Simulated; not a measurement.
Reaction (substitution at a C–Al bond): `C[CH2][AlH][CH3]` + `NCS` → `CCNCS` + `[CH3][AlH2]`

Gas-phase electronic energies from the program, PBE0-D4/def2-TZVP geometries. CCSD(T)/CBS adds triple-zeta CCSD(T) − MP2 to the extrapolated MP2 energy (def2 sets, frozen cores). This one scheme is used for every species. DFT in def2-TZVPP. B3LYP here is the variant with VWN-RPA as its local correlation; programs differ in this. One conformer a species, not always the lowest.

(1) Is it downhill or uphill in electronic energy at CCSD(T)/CBS, and by how much? (Estimate.)

(2) What do these levels give: ωB97X-V, ωB97M-V, B3LYP, CCSD/def2-TZVPP, CCSD(T)/def2-TZVPP, HF/CBS(def2)? (Best estimate.)

Largest T1 diagnostic among the species: 0.010.

Answers

(1) Computed: Uphill: ΔE = +0.44 eV.

(2) The program gave: ωB97X-V 0.38, ωB97M-V 0.44, B3LYP 0.45, CCSD/def2-TZVPP 0.41, CCSD(T)/def2-TZVPP 0.41, HF/CBS(def2) 0.35 eV.

In def2-TZVPP, CCSD(T) changes the Hartree–Fock value by +0.06 eV (the triples alone add −0.00 eV) and MP2 changes it by +0.08 eV.

Wall times of runs on species here: PBE0-D4/def2-TZVP vibrational analysis (3 runs), 36 s to 2 min each. They ran on 2 to 4 threads of Arm Neoverse V2 or Intel Xeon at 2.8 GHz (where recorded). Some shared hosts; development build.
